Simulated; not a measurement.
`[Cl][SnH]1[CH2]B[O]1`. Total charge 0; spin multiplicity 1. Sn: def2 effective core potential.

```xyz
9

Cl    1.815   -1.626   -1.882
Sn    0.979   -0.787    0.115
C    -1.064   -0.176    0.112
B    -0.416    1.292    0.050
O     0.933    1.247    0.005
H     2.023   -1.344    1.337
H    -1.601   -0.500   -0.782
H    -1.652   -0.436    0.993
H    -1.018    2.331    0.051
```

(1) List the harmonic frequencies (cm⁻¹, unscaled) at PBE0-D4/def2-TZVP. (Estimate.)

(2) Is this a minimum?

(3) Give the ideal-gas thermochemistry at 298.15 K and 1 bar (rigid rotor, harmonic oscillator; point group C1, symmetry number 1).

(4) Rotational constants (cm⁻¹)?

Answers

(1) Computed: 90, 123, 210, 366, 423, 487, 509, 543, 583, 733, 792, 814, 997, 1019, 1068, 1318, 1389, 1952, 2598, 3099, 3161.

(2) Yes, all 21 modes are real.

(3) Zero-point energy 133.2 kJ/mol; H(298) − E = 153.1 kJ/mol; entropy 349.8 J/(mol·K), of which translation 174.7, rotation 116.1, vibration 58.9; G(298) − E = 48.9 kJ/mol. Modes under 100 cm⁻¹ are hindered rotations or soft bends, so the harmonic entropy is rough.

(4) 0.1509, 0.05375, 0.05102.

Wall times of runs on this molecule (9 atoms): PBE0-D4/def2-TZVP relaxation, 50 s; PBE0-D4/def2-TZVP vibrational analysis, 4.1 min. They ran on 4 threads (processor not recorded). The program was a development build.
